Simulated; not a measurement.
Input (r2SCAN/def2-TZVP):

Input:
```yaml
crystal:
  periodic: [false, false, false]
  atoms:
    - {symbol: Y, position_ang: [-0.00000000, -0.00000000, -0.04795507]}
    - {symbol: H, position_ang: [0.00000000, 0.00000000, 1.87024792]}
basis:
  gaussian:
    orbitals: def2-TZVP
hamiltonian:
  xc: {name: r2SCAN}
relax: {f_tol: 0.003, max_steps: 100}
```

End of the output:

```
integrals: 0.02 GiB planned
380 factors; their error is unknown
mean field: 0.11 GiB planned
mean field evaluation 1: about -1055.5863 eV, gradient 1.5e1 eV
mean field evaluation 2: about -1054.8543 eV, gradient 2.0e1 eV
mean field evaluation 4: about -1056.5652 eV, gradient 7.2e-1 eV
mean field evaluation 8: about -1056.5634 eV, gradient 6.8e-3 eV
mean field evaluation 16: about -1053.0096 eV, gradient 1.6e1 eV
mean field evaluation 32: about -1055.1332 eV, gradient 3.2e0 eV
mean field -1056.56342543 eV, -38.8279897202 hartree, gradient 1.4e-6 eV, S^2 0.000000; 4 other end points of the search recorded, 0 dependent functions left out
the calculation of the forces begins
reference -1056.56343636 eV, -38.8279901220 hartree; 6, 6 occupied and 40, 40 virtual orbitals, 380 factors
relax step   1: F+E_penalty+E_count = -1056.56342543 eV  Δ(F+E_penalty+E_count) = +0.000e0 eV  max|allowed force component| = 3.727e-2 eV/Å  Δτ_max = 0.0000 Å  (116 SCF iters, accepted)
these checks for a lower state are left out or cut short: starts, cluster_reference, orbital_swaps, neighbouring_geometries, increment
integrals: 0.02 GiB planned
380 factors; their error is unknown
mean field: 0.11 GiB planned
mean field -1056.56323795 eV, -38.8279828302 hartree, gradient 1.9e-5 eV, S^2 0.000000; 0 other end points of the search recorded, 0 dependent functions left out
the calculation of the forces begins
reference -1056.56324889 eV, -38.8279832325 hartree; 6, 6 occupied and 40, 40 virtual orbitals, 380 factors
relax step   2: F+E_penalty+E_count = -1056.56323795 eV  Δ(F+E_penalty+E_count) = +1.875e-4 eV  max|allowed force component| = 6.914e-2 eV/Å  Δτ_max = 0.0060 Å  (31 SCF iters, rejected (line search))
these checks for a lower state are left out or cut short: starts, cluster_reference, orbital_swaps, neighbouring_geometries, increment
integrals: 0.02 GiB planned
380 factors; their error is unknown
mean field: 0.11 GiB planned
mean field -1056.56350518 eV, -38.8279926510 hartree, gradient 2.0e-5 eV, S^2 0.000000; 0 other end points of the search recorded, 0 dependent functions left out
the calculation of the forces begins
reference -1056.56351612 eV, -38.8279930530 hartree; 6, 6 occupied and 40, 40 virtual orbitals, 380 factors
relax step   3: F+E_penalty+E_count = -1056.56350518 eV  Δ(F+E_penalty+E_count) = -7.975e-5 eV  max|allowed force component| = 7.127e-4 eV/Å  Δτ_max = 0.0022 Å  (31 SCF iters, accepted)
integrals: 0.02 GiB planned
380 factors; their error is unknown
mean field: 0.11 GiB planned
mean field evaluation 64: about -1056.5635 eV, gradient 7.8e-4 eV
mean field -1056.56350518 eV, -38.8279926510 hartree, gradient 2.1e-5 eV, S^2 0.000000; 5 other end points of the search recorded, 0 dependent functions left out
the calculation of the forces begins
reference -1056.56351612 eV, -38.8279930530 hartree; 6, 6 occupied and 40, 40 virtual orbitals, 380 factors
Total energy: -1056.56351612 eV, -38.8279930530 hartree
Atom 0 at     0.000000    -0.000000    -0.045779 Å, force     0.000000     0.000000    -0.000713 eV/Å
Atom 1 at    -0.000000     0.000000     1.868072 Å, force    -0.000000    -0.000000     0.000713 eV/Å
Dipole moment:     0.000000     0.000000    -0.355146 e Å
```
